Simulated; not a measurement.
The tennessine ion Ts0.5+, 116.5 electrons, occupied as [Rn] 5f14 6d9.5 7s2 7p5 (fractional occupations, a model configuration). Calculated with a radial shooting solver on a logarithmic mesh with Libxc functionals: scalar-relativistic Kohn-Sham, SCAN, spin-unpolarised, spherical densities, finite nucleus; meta-GGA in the generalised Kohn-Sham scheme; Fermi nuclear charge, rms radius 6.13 fm (estimated from 0.836 A^(1/3) + 0.57 fm).

Normalised radial functions P(r) = r R(r), r in bohr:

| r | 5d | 6p |
|---|---|---|
| 0.000689 | 0.0000 | 0.0047 |
| 0.0009413 | 0.0001 | 0.0074 |
| 0.001296 | 0.0002 | 0.0119 |
| 0.001771 | 0.0005 | 0.0188 |
| 0.002439 | 0.0011 | 0.0298 |
| 0.003332 | 0.0024 | 0.0463 |
| 0.004552 | 0.0053 | 0.0706 |
| 0.006268 | 0.0117 | 0.1061 |
| 0.008564 | 0.0250 | 0.1517 |
| 0.0117 | 0.0521 | 0.2046 |
| 0.01611 | 0.1064 | 0.2523 |
| 0.02201 | 0.2017 | 0.2634 |
| 0.03007 | 0.3519 | 0.1976 |
| 0.04141 | 0.5484 | 0.0193 |
| 0.05657 | 0.6962 | -0.2203 |
| 0.07791 | 0.6148 | -0.3563 |
| 0.1064 | 0.1363 | -0.1668 |
| 0.1454 | -0.6027 | 0.2839 |
| 0.2002 | -0.9586 | 0.4664 |
| 0.2736 | -0.2813 | -0.0527 |
| 0.3737 | 0.9946 | -0.6591 |
| 0.5147 | 1.6216 | -0.3018 |
| 0.7031 | 1.1473 | 0.7354 |
| 0.9606 | 0.4353 | 1.2163 |
| 1.323 | 0.0814 | 0.8267 |
| 1.807 | 0.0072 | 0.3010 |
| 2.489 | 0.0002 | 0.0544 |
| 3.4 | 0.0000 | 0.0052 |
| 4.645 | 0.0000 | 0.0002 |
| 6.397 | 0.0000 | 0.0000 |
| 8.739 | 0.0000 | 0.0000 |

5d: eigenvalue -380.89 eV, 2 radial nodes at r = 0.113, 0.294 bohr, <r> = 0.543 bohr, 90 % of the charge inside 0.779 bohr. 6p: eigenvalue -109.52 eV, 4 radial nodes at r = 0.0425, 0.120, 0.268, 0.567 bohr, <r> = 1.02 bohr, 90 % of the charge inside 1.44 bohr.

Timing: the calculation behind this took 0.18 s on one thread (processor not recorded).
